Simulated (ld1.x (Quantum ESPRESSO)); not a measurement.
PBE PAW dataset for Ag, scalar-relativistic all-electron reference.

```json
{"Element": "silver", "Generator": "ld1.x (Quantum ESPRESSO) 7.5", "Type": "PAW", "Functional": "PBE", "Relativity": "scalar-relativistic", "Frozen core": "[Ar] 3d10", "Valence charge": "19", "Reference configuration": "4s2 4p6 4d10 5s1 5p0", "Partial waves": "4s (bound): rcut 1.40, rcutus 1.65 bohr; 5s (bound): rcut 1.40, rcutus 1.65 bohr; 4p (bound): rcut 1.60, rcutus 2.00 bohr; 5p (bound, empty): rcut 1.60, rcutus 2.00 bohr; 4d (bound): rcut 1.25, rcutus 1.35 bohr; 4d channel at 0.95 Ry: rcut 1.25, rcutus 1.35 bohr", "Local potential": "all-electron potential smoothed inside 2.26 bohr (lloc = -1)", "Core correction": "a·sin(br)/r model core, default radius (core density twice the valence density)", "Augmentation charge": "BESSEL, radius 1.30 bohr"}
```

Estimate the cutoffs (Ry, on a coarse ladder) from which the occupation-weighted sum of valence levels, in a spherical-Bessel basis at the reference potential, stays within 10 and 1 mRy of its value at 400 Ry.

60 Ry and 110 Ry.

What does a ghost test show?

No extra level below or beside the all-electron valence levels (s, p, d, f tested).

Is the overlap operator S = 1 + Σ q|β⟩⟨β| positive definite (Bessel basis up to 400 Ry)?

Yes: its lowest eigenvalue is 0.08 (p channel).

Which valence shell sets the plane-wave cutoff?

4d: its level needs 60 Ry to come within 1 mRy, against 40 Ry for 5s.

Its largest configuration-test error is -1.0 meV (4s2 4p6 4d10 5s0 5p0). Test run stopped at test 2 of 7 (negative rho).

The run behind this needed 1.3 s on one thread (processor not recorded).
